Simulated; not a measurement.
# Molecular dynamics of CH5BOSi

Input file:

```yaml
crystal:
  periodic: [false, false, false]
  atoms:
    - { symbol: B, position_ang: [-0.803151, 1.131589, 0.186295] }
    - { symbol: C, position_ang: [0.573373, 0.652722, -0.181577] }
    - { symbol: O, position_ang: [0.813894, -0.218762, -1.327617] }
    - { symbol: Si, position_ang: [0.292564, -1.222203, -0.083896] }
    - { symbol: H, position_ang: [-1.759691, 0.83264, -0.486956] }
    - { symbol: H, position_ang: [-0.940835, 1.744318, 1.216965] }
    - { symbol: H, position_ang: [1.502786, 0.99193, 0.298871] }
    - { symbol: H, position_ang: [-1.001833, -1.909405, -0.256471] }
    - { symbol: H, position_ang: [1.322884, -2.002819, 0.634386] }
basis:
  gaussian: { orbitals: def2-SVP }
hamiltonian:
  xc: b3lyp
  dispersion: d4
md:
  timestep: 1.0
  n_steps: 300
  ensemble: nvt_langevin
  temperature: 1000.0
  initial_velocities: maxwell_boltzmann
  seed: 493181
  friction: 0.005
```

Command:

```bash
$ dft run input.yaml --threads 1 --pin off --max-ram 2048MiB --backend cpu --events-out ev --progress --plain --runs-dir out
```

It starts from a relaxed structure.

Output, in part (step lines, the closing report, with atoms numbered from 0):

```
md step     0: t =     0.00 fs  T =   888.9 K  F+E_penalty+E_count = -11713.63068477 eV  E_kin = 1.034080 eV  (26 SCF iters)
[... lines left out ...]
Total energy: -11712.76606297 eV, -430.4362136160 hartree
Atom 0 at    -1.572641     0.088913    -1.010899 Å, force    -1.206426    -1.702691    -0.064284 eV/Å
Atom 1 at    -0.201582    -0.458088    -0.488155 Å, force    -1.084387     1.466793    -0.266788 eV/Å
Atom 2 at     0.534320    -1.705260    -0.761174 Å, force    -2.142332     0.082425     1.342442 eV/Å
Atom 3 at    -0.541319    -1.905883     0.644075 Å, force     3.115930     1.568267    -0.108963 eV/Å
Atom 4 at    -2.385879    -0.783286    -1.350696 Å, force     0.429389     0.250643    -0.362345 eV/Å
Atom 5 at    -2.216292     1.173405    -0.915513 Å, force     1.420882    -0.591292     0.275740 eV/Å
Atom 6 at     0.358449     0.358585    -0.060799 Å, force     1.273405     0.150763     0.337236 eV/Å
Atom 7 at    -1.751672    -2.590437     0.704419 Å, force    -1.548105    -1.176306    -0.374444 eV/Å
Atom 8 at     0.177636    -1.910519     1.992349 Å, force    -0.258355    -0.048602    -0.778594 eV/Å
Dipole moment:    -0.130354    -0.133469     0.465936 e Å
```

The steps, from the saved trajectory:

| time (fs) | T (K) | potential energy less start (eV) |
| --- | --- | --- |
| 0.0 | 889 | 0.000 |
| 10.0 | 416 | 0.554 |
| 20.0 | 545 | 0.305 |
| 30.0 | 540 | 0.337 |
| 40.0 | 524 | 0.487 |
| 50.0 | 515 | 0.614 |
| 60.0 | 661 | 0.451 |
| 70.0 | 491 | 0.591 |
| 80.0 | 526 | 0.544 |
| 90.0 | 343 | 0.658 |
| 100.0 | 599 | 0.351 |
| 110.0 | 391 | 0.629 |
| 120.0 | 560 | 0.301 |
| 130.0 | 415 | 0.368 |
| 140.0 | 357 | 0.322 |
| 150.0 | 454 | 0.225 |
| 160.0 | 263 | 0.504 |
| 170.0 | 498 | 0.397 |
| 180.0 | 518 | 0.425 |
| 190.0 | 620 | 0.493 |
| 200.0 | 715 | 0.567 |
| 210.0 | 683 | 0.533 |
| 220.0 | 597 | 0.576 |
| 230.0 | 695 | 0.465 |
| 240.0 | 661 | 0.615 |
| 250.0 | 851 | 0.598 |
| 260.0 | 798 | 0.821 |
| 270.0 | 828 | 0.643 |
| 280.0 | 947 | 0.547 |
| 290.0 | 788 | 0.617 |
| 300.0 | 695 | 0.865 |

The run went to its last step. The mean temperature of the second half is 32 % below the set value. A run of 0.3 ps of so small a system gives no equilibrium averages.

The same pairs are bonded in the first frame and the last. Pairs count as bonded within 1.25 times the sum of covalent radii (0.12 Å more for H–H).

Last frame:

```xyz
9
Properties=species:S:1:pos:R:3
B -1.573 0.089 -1.011
C -0.202 -0.458 -0.488
O 0.534 -1.705 -0.761
Si -0.541 -1.906 0.644
H -2.386 -0.783 -1.351
H -2.216 1.173 -0.915
H 0.358 0.359 -0.061
H -1.752 -2.590 0.704
H 0.178 -1.911 1.992
```

Run time: 16 min on 1 thread of Arm Neoverse V1 (shared host), peak memory 0.15 GiB.
